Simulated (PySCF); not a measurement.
PySCF input (HF/def2-TZVPD):

```python
from pyscf import gto, scf, dft

mol = gto.M(
    atom='''
    Te   -0.00000000   -0.00000000   -0.03140517
    H     0.00000000    0.00000000    1.63306904
    ''',
    basis='def2-tzvpd',
    ecp='def2-tzvp',
    charge=0,
    spin=1,
    symmetry='C2v',
    verbose=4,
)

mf = scf.UHF(mol).density_fit(auxbasis='def2-universal-jkfit')
mf.conv_tol = 1e-9
mf.max_cycle = 100
mf.max_memory = 1500
mf.kernel()
if not mf.converged:
    mf = mf.newton()
    mf.kernel(mf.make_rdm1())
mf.analyze()
```

End of the output:

```
Extra cycle  E= -267.574514164947  delta_E= -2.44e-12  |g|= 6.57e-07  |ddm|= 2.7e-06
converged SCF energy = -267.574514164947  <S^2> = 0.76257516  2S+1 = 2.0125359
**** SCF Summaries ****
Total Energy =                        -267.574514164946891
Nuclear Repulsion Energy =               7.630189152693451
One-electron Energy =                 -482.527124377555310
Two-electron Energy =                  207.322421059914973
Two-electron Coulomb Energy =          227.424201405951379
DFT Exchange-Correlation Energy =      -20.101780346036406
HOMO-LUMO gap [eV] =                     8.102146979693629
Wave-function symmetry = B2
alpha occupancy for each irrep:     A1   A2   B1   B2
                                     6    1    3    3
beta  occupancy for each irrep:     A1   A2   B1   B2
                                     6    1    3    2
**** MO energy ****
alpha MO #1 (A1 #1), energy= -7.13043642360483 occ= 1
alpha MO #2 (B2 #1), energy= -5.10618789419061 occ= 1
alpha MO #3 (A1 #2), energy= -5.0954951614519 occ= 1
alpha MO #4 (B1 #1), energy= -5.08714304288727 occ= 1
alpha MO #5 (A1 #3), energy= -1.96136924605497 occ= 1
alpha MO #6 (B2 #2), energy= -1.95911523458461 occ= 1
alpha MO #7 (A2 #1), energy= -1.94995773483091 occ= 1
alpha MO #8 (B1 #2), energy= -1.94352409975159 occ= 1
alpha MO #9 (A1 #4), energy= -1.94294674106574 occ= 1
alpha MO #10 (A1 #5), energy= -0.832403389621056 occ= 1
alpha MO #11 (A1 #6), energy= -0.477719589646708 occ= 1
alpha MO #12 (B2 #3), energy= -0.390420539043948 occ= 1
alpha MO #13 (B1 #3), energy= -0.335593938631987 occ= 1
alpha MO #14 (A1 #7), energy= 0.0490000090202161 occ= 0
alpha MO #15 (B2 #4), energy= 0.0525353196074949 occ= 0
alpha MO #16 (B1 #4), energy= 0.0577689555962451 occ= 0
alpha MO #17 (A1 #8), energy= 0.0658403548652693 occ= 0
alpha MO #18 (A1 #9), energy= 0.101378351592053 occ= 0
alpha MO #19 (B2 #5), energy= 0.139819174311323 occ= 0
alpha MO #20 (A2 #2), energy= 0.149182788611739 occ= 0
alpha MO #21 (B1 #5), energy= 0.150680529903936 occ= 0
alpha MO #22 (A1 #10), energy= 0.15085321946017 occ= 0
alpha MO #23 (A1 #11), energy= 0.217806164883388 occ= 0
alpha MO #24 (A1 #12), energy= 0.244587178088671 occ= 0
alpha MO #25 (B2 #6), energy= 0.290752727756801 occ= 0
alpha MO #26 (B1 #6), energy= 0.311383172468997 occ= 0
alpha MO #27 (B2 #7), energy= 0.311891185190481 occ= 0
alpha MO #28 (B1 #7), energy= 0.322140990231273 occ= 0
alpha MO #29 (A1 #13), energy= 0.380173680310638 occ= 0
alpha MO #30 (A1 #14), energy= 0.441016845974733 occ= 0
alpha MO #31 (A2 #3), energy= 0.445494429216777 occ= 0
alpha MO #32 (B2 #8), energy= 0.451967567157976 occ= 0
alpha MO #33 (A1 #15), energy= 0.47627012475791 occ= 0
alpha MO #34 (B1 #8), energy= 0.476549720319385 occ= 0
alpha MO #35 (A1 #16), energy= 0.671622300333897 occ= 0
alpha MO #36 (A1 #17), energy= 0.768744175515212 occ= 0
alpha MO #37 (B2 #9), energy= 1.02100633813611 occ= 0
alpha MO #38 (B1 #9), energy= 1.02728342931637 occ= 0
alpha MO #39 (A1 #18), energy= 1.02923706171959 occ= 0
alpha MO #40 (A2 #4), energy= 1.02967638506145 occ= 0
alpha MO #41 (B2 #10), energy= 1.04037130867497 occ= 0
alpha MO #42 (B1 #10), energy= 1.06341945648856 occ= 0
alpha MO #43 (A1 #19), energy= 1.17998926943859 occ= 0
alpha MO #44 (B2 #11), energy= 1.23401518198129 occ= 0
alpha MO #45 (B1 #11), energy= 1.26896546291092 occ= 0
alpha MO #46 (A1 #20), energy= 1.39748009718178 occ= 0
alpha MO #47 (A1 #21), energy= 1.67478520372801 occ= 0
alpha MO #48 (B2 #12), energy= 1.69038950163784 occ= 0
alpha MO #49 (A2 #5), energy= 1.69869501805608 occ= 0
alpha MO #50 (A1 #22), energy= 1.706941151668 occ= 0
alpha MO #51 (B1 #12), energy= 1.71784921206719 occ= 0
alpha MO #52 (B2 #13), energy= 1.96843706132068 occ= 0
alpha MO #53 (B1 #13), energy= 1.97754496435388 occ= 0
alpha MO #54 (A1 #23), energy= 2.53747525715969 occ= 0
alpha MO #55 (A1 #24), energy= 3.05228932200565 occ= 0
alpha MO #56 (A1 #25), energy= 3.2395172670001 occ= 0
alpha MO #57 (A2 #6), energy= 3.239902192504 occ= 0
alpha MO #58 (B2 #14), energy= 3.24274111141869 occ= 0
alpha MO #59 (B1 #14), energy= 3.24285769384362 occ= 0
alpha MO #60 (B2 #15), energy= 3.29614991910812 occ= 0
alpha MO #61 (B1 #15), energy= 3.31333430854575 occ= 0
alpha MO #62 (A1 #26), energy= 3.45045757823835 occ= 0
alpha MO #63 (A1 #27), energy= 4.44698844608278 occ= 0
alpha MO #64 (B2 #16), energy= 39.4006842470044 occ= 0
alpha MO #65 (B1 #16), energy= 39.409674958967 occ= 0
alpha MO #66 (A1 #28), energy= 39.5012874613757 occ= 0
alpha MO #67 (A1 #29), energy= 41.6094010008888 occ= 0
alpha MO #68 (A1 #30), energy= 105.154222550061 occ= 0
beta  MO #1 (A1 #1), energy= -7.12427068205521 occ= 1
beta  MO #2 (A1 #2), energy= -5.09493295625008 occ= 1
beta  MO #3 (B2 #1), energy= -5.08914851636156 occ= 1
beta  MO #4 (B1 #1), energy= -5.08659289082564 occ= 1
beta  MO #5 (A1 #3), energy= -1.95364405547884 occ= 1
beta  MO #6 (B2 #2), energy= -1.95140405293891 occ= 1
beta  MO #7 (B1 #2), energy= -1.9431841296511 occ= 1
beta  MO #8 (A2 #1), energy= -1.94231717172383 occ= 1
beta  MO #9 (A1 #4), energy= -1.94039664210365 occ= 1
beta  MO #10 (A1 #5), energy= -0.760130389890623 occ= 1
beta  MO #11 (A1 #6), energy= -0.465939967620256 occ= 1
beta  MO #12 (B1 #3), energy= -0.318005171955188 occ= 1
beta  MO #13 (B2 #3), energy= -0.0202567598111445 occ= 0
beta  MO #14 (A1 #7), energy= 0.0494303696459424 occ= 0
beta  MO #15 (B1 #4), energy= 0.0582373608204234 occ= 0
beta  MO #16 (B2 #4), energy= 0.0639150497758987 occ= 0
beta  MO #17 (A1 #8), energy= 0.0706725899794973 occ= 0
beta  MO #18 (A1 #9), energy= 0.111989756939744 occ= 0
beta  MO #19 (B1 #5), energy= 0.151192819386218 occ= 0
beta  MO #20 (B2 #5), energy= 0.152815293468044 occ= 0
beta  MO #21 (A2 #2), energy= 0.161529956768941 occ= 0
beta  MO #22 (A1 #10), energy= 0.161691257976313 occ= 0
beta  MO #23 (A1 #11), energy= 0.222807243007294 occ= 0
beta  MO #24 (A1 #12), energy= 0.24729820454984 occ= 0
beta  MO #25 (B1 #6), energy= 0.314967074100796 occ= 0
beta  MO #26 (B2 #6), energy= 0.32039613996359 occ= 0
beta  MO #27 (B1 #7), energy= 0.322810633465529 occ= 0
beta  MO #28 (B2 #7), energy= 0.32912561270656 occ= 0
beta  MO #29 (A1 #13), energy= 0.385351003054421 occ= 0
beta  MO #30 (B1 #8), energy= 0.479709013718995 occ= 0
beta  MO #31 (A1 #14), energy= 0.480527993947739 occ= 0
beta  MO #32 (A2 #3), energy= 0.489063584489412 occ= 0
beta  MO #33 (A1 #15), energy= 0.492203353740782 occ= 0
beta  MO #34 (B2 #8), energy= 0.49224112100453 occ= 0
[...]
```
